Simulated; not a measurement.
Values are calculated unless marked as measured or tabulated.
All-electron atom: Br5+ in [Ar] 3d10 4s2. Code: a radial shooting solver on a logarithmic mesh with Libxc functionals. Model: Dirac Kohn-Sham, BLYP, spin-unpolarised, spherical densities, finite nucleus; Fermi nuclear charge, rms radius 4.1629 fm.

Normalised radial functions P(r) = r R(r) (large component), r in bohr:

| r | 3p1/2 | 3p3/2 | 4s1/2 |
|---|---|---|---|
| 0.005179 | 0.0167 | 0.0123 | 0.0929 |
| 0.006744 | 0.0260 | 0.0202 | 0.1129 |
| 0.008711 | 0.0399 | 0.0325 | 0.1340 |
| 0.01125 | 0.0612 | 0.0516 | 0.1551 |
| 0.01454 | 0.0931 | 0.0810 | 0.1734 |
| 0.01878 | 0.1401 | 0.1249 | 0.1845 |
| 0.02426 | 0.2071 | 0.1886 | 0.1820 |
| 0.03133 | 0.2984 | 0.2767 | 0.1581 |
| 0.04047 | 0.4154 | 0.3913 | 0.1051 |
| 0.05228 | 0.5513 | 0.5268 | 0.0188 |
| 0.06753 | 0.6853 | 0.6640 | -0.0955 |
| 0.08794 | 0.7774 | 0.7648 | -0.2197 |
| 0.1136 | 0.7577 | 0.7595 | -0.3034 |
| 0.1467 | 0.5619 | 0.5825 | -0.2957 |
| 0.1895 | 0.1540 | 0.1934 | -0.1563 |
| 0.2448 | -0.4193 | -0.3690 | 0.0998 |
| 0.3163 | -1.0049 | -0.9580 | 0.3727 |
| 0.4086 | -1.3898 | -1.3615 | 0.5020 |
| 0.5278 | -1.4240 | -1.4213 | 0.3589 |
| 0.6817 | -1.1342 | -1.1518 | -0.0472 |
| 0.8806 | -0.7021 | -0.7261 | -0.5467 |
| 1.138 | -0.3281 | -0.3464 | -0.8970 |
| 1.481 | -0.1051 | -0.1139 | -0.9266 |
| 1.913 | -0.0226 | -0.0253 | -0.6668 |
| 2.472 | -0.0028 | -0.0033 | -0.3321 |
| 3.193 | -0.0002 | -0.0002 | -0.1073 |
| 4.124 | 0.0000 | 0.0000 | -0.0199 |

3p1/2: eigenvalue -248.52 eV, 1 radial node at r = 0.204 bohr, <r> = 0.555 bohr, 90 % of the charge inside 0.848 bohr. 3p3/2: eigenvalue -241.64 eV, 1 radial node at r = 0.208 bohr, <r> = 0.566 bohr, 90 % of the charge inside 0.864 bohr. 4s1/2: eigenvalue -81.188 eV, 3 radial nodes at r = 0.0547, 0.224, 0.665 bohr, <r> = 1.47 bohr, 90 % of the charge inside 2.12 bohr.

The run behind this took 0.1 s of wall time on one thread (processor not recorded).
